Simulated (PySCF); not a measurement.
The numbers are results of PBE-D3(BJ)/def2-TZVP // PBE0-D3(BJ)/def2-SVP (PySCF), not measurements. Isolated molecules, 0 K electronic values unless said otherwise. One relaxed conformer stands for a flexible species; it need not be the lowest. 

Reference species: [Al(CH3)3(NH3)] (neutral, multiplicity 1).

```yaml
HOMO: -5.50 eV
S1 oscillator strength: 0.009
HOMO–LUMO gap: 4.56 eV
```

Changed species: [Al(CH3)3(CH3OH)] (adduct with CH3OH; the reference has adduct with NH3).

Problem. Give the shifts of the HOMO, S1 oscillator strength and HOMO–LUMO gap.

Solution. the HOMO hardly moves; the S1 oscillator strength stays essentially unchanged; the HOMO–LUMO gap increases by 0.09 eV, to 4.65 eV.
